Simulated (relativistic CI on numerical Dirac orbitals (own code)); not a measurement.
Radial Dirac CI calculation of Fl I.

Command:

```sh
python run_levels.py task.json out
```

Input:

```
atom Fl  Z=114  charge=0  electrons=114
nucleus A=290  rms_radius_fm=6.1036
hamiltonian dirac-coulomb  breit=on  qed=on  c_scale=1
orbitals kli  potential=per-configuration
slater_scale 1
correlation none
mixing on
grid step=0.0125 r_max=323.6
scf mixing=0.4 start=green max_iterations=150 tolerance=2e-08 node_fill=0.05
configurations
  [Rn] 5f14 6d10 7s2 7p2
  [Rn] 5f14 6d10 7s2 7p 7d
end
```

Output:

```
SCF 1: [Rn] 5f14 6d10 7s2 7p2
 iter      energy (Ha)   residual   last orbital (Ha)
    1    -49680.274910   2.94e+00     -0.28415
    2    -49709.667611   1.41e+00     -0.16496
    3    -49714.549787   6.19e-01     -0.17277
    4    -49715.754722   5.88e-02     -0.18720
    5    -49715.771662   2.70e-02     -0.17981
    6    -49715.774271   1.69e-02     -0.18090
    7    -49715.779340   3.71e-03     -0.18360
    8    -49715.778695   6.58e-04     -0.18298
    9    -49715.778815   1.25e-04     -0.18302
   10    -49715.778835   3.48e-06     -0.18305
   11    -49715.778834   4.90e-07     -0.18305
   12    -49715.778834   6.19e-08     -0.18305
   13    -49715.778834   4.78e-09     -0.18305
SCF 2: [Rn] 5f14 6d10 7s2 7p 7d
 iter      energy (Ha)   residual   last orbital (Ha)
    1    -49680.513769   2.93e+00     -0.05960
    2    -49709.473917   1.41e+00     -0.05561
    3    -49714.406098   6.09e-01     -0.05634
    4    -49715.580430   6.29e-02     -0.05682
    5    -49715.597488   2.19e-02     -0.05587
    6    -49715.602993   4.73e-03     -0.05604
    7    -49715.603778   1.73e-03     -0.05598
    8    -49715.604298   6.30e-04     -0.05598
    9    -49715.604272   4.33e-04     -0.05597
   10    -49715.604209   2.45e-06     -0.05597
   11    -49715.604211   9.11e-07     -0.05597
   12    -49715.604211   1.67e-07     -0.05597
   13    -49715.604211   7.17e-09     -0.05597
orbital energies (Ha): 6s -5.9618  6p1/2 -4.4515  6p3/2 -2.5390  6d3/2 -0.8039  6d5/2 -0.6474  7s -0.6477  7p1/2 -0.3319  7p3/2 -0.1831
configuration averages (Ha): Dirac-Coulomb, Breit, QED
  7p2                         -49715.778834   85.676747   60.742556
  7p 7d                       -49715.604211   85.676059   60.742555
levels: no., configuration, term, J, E (cm-1), weight
   1 7p2                    3P   0                0.0  0.75
   2 7p2                    3P   1            26659.1  1.00
   3 7p2                    1D   2            30339.8  0.59
   4 7p 7d                  3F*  2            51993.6  0.74
   5 7p 7d                  3P*  2            52420.7  0.47
   6 7p 7d                  3F*  3            52508.3  0.46
   7 7p 7d                  3D*  1            52760.4  0.52
   8 7p2                    3P   2            66578.8  0.59
   9 7p2                    1S   0            75424.6  0.75
  10 7p 7d                  1D*  2            93845.7  0.60
  11 7p 7d                  3F*  4            94145.6  1.00
  12 7p 7d                  3D*  3            94481.2  0.60
  13 7p 7d                  3P*  2            95195.9  0.48
  14 7p 7d                  3P*  1            95454.2  0.67
lowest total energy -49569.553934 Ha
end: converged
```

With so few configurations and no correlation, terms lie too far apart (by 10 to 50 % or more near neutrality), their order can be wrong, and levels of other configurations are missing.
